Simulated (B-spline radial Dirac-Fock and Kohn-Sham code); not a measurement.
# Scattering functions of Hs⁷⁺

System: Hs⁷⁺, [Rn] 5f14 6d1 (predicted ground configuration).

Calculated with a B-spline atomic structure program, using configuration-average Dirac-Fock orbitals. f₀ is the Fourier transform of the spherical electron density, S the Waller-Hartree incoherent function, and s = sin θ/λ. The electron scattering factor follows from the Mott-Bethe formula f_e = 0.023934 Å⁻¹·(Z − f₀)/s².

```csv
s (Å⁻¹),f₀,S,f_e (Å)
0,101.000,0.000,–
0.08,99.351,1.573,32.344
0.09,98.925,1.962,26.814
0.11,97.943,2.833,19.892
0.13,96.800,3.805,15.862
0.16,94.820,5.389,12.323
0.19,92.576,7.051,10.226
0.22,90.132,8.727,8.836
0.26,86.668,10.917,7.553
0.32,81.293,14.046,6.242
0.38,76.003,17.010,5.303
0.45,70.230,20.313,4.464
0.54,63.669,24.322,3.639
0.64,57.540,28.424,2.949
0.76,51.561,32.930,2.339
0.91,45.672,38.073,1.801
1.08,40.477,43.296,1.386
1.29,35.448,49.007,1.043
1.54,30.611,54.835,0.781
1.84,25.739,60.279,0.582
2.19,21.099,65.021,0.434
2.61,17.116,69.638,0.319
3.12,14.228,74.492,0.231
```

f₀ starts at the number of electrons, 101, and has fallen to half at s ≈ 0.79 Å⁻¹. The sum of ⟨r²⟩ over the electrons is 35.75 bohr². For an ion f_e diverges as s goes to zero, because of the net charge.
